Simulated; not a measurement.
Species: the radium ion Ra43+. Configuration: [Kr] 4d9.

Method: scalar-relativistic Kohn-Sham, PBE, spin-unpolarised, spherical densities, point nucleus; computed with a radial shooting solver on a logarithmic mesh with Libxc functionals.

Energy parts (hartree):
| part | energy |
|---|---|
| total | -23809.5008 |
| kinetic | 27729.2090 |
| electron-nucleus | -56628.3776 |
| Hartree | 5446.9494 |
| exchange-correlation | -357.2815 |

Orbitals (lengths in bohr, moments of r in powers of bohr; <r^-3> diverges for s and p1/2):
orbital  occ.  eigenvalue (hartree)      <r>  <r^-3>
1s          2             -3901.436  0.01455       -
2s          2             -774.6974  0.06116       -
2p          6             -663.5412  0.05640   39430
3s          2             -244.4133   0.1568       -
3p          6             -213.0765   0.1597    9570
3d         10             -184.5379   0.1448    1102
4s          2             -105.5554   0.3222       -
4p          6             -94.36211   0.3378    2984
4d          9             -83.15360   0.3384   333.7

The highest occupied level is 4d at -2262.7 eV. Summed over all electrons, <r^2> = 2.698 bohr^2, which gives a Langevin (diamagnetic) susceptibility term of -2.14 x 10^-6 cm^3/mol. For comparison, the ionisation energy in NIST's Atomic Spectra Database is 2271 eV (theoretical). In exact Kohn-Sham theory the highest level is minus the ionisation energy, but local and semilocal functionals leave it too shallow, through self-interaction and a potential that decays too fast; potentials with the right tail come closer. The density falls to 0.001 e/bohr^3 at r = 0.95 bohr.

Beside tabulated values, note that spin-unpolarised runs miss the spin-polarisation part of the exchange energy of open shells, and scalar-relativistic runs lack spin-orbit coupling.

The run behind this needed 0.12 s (wall time) on one thread (processor not recorded).
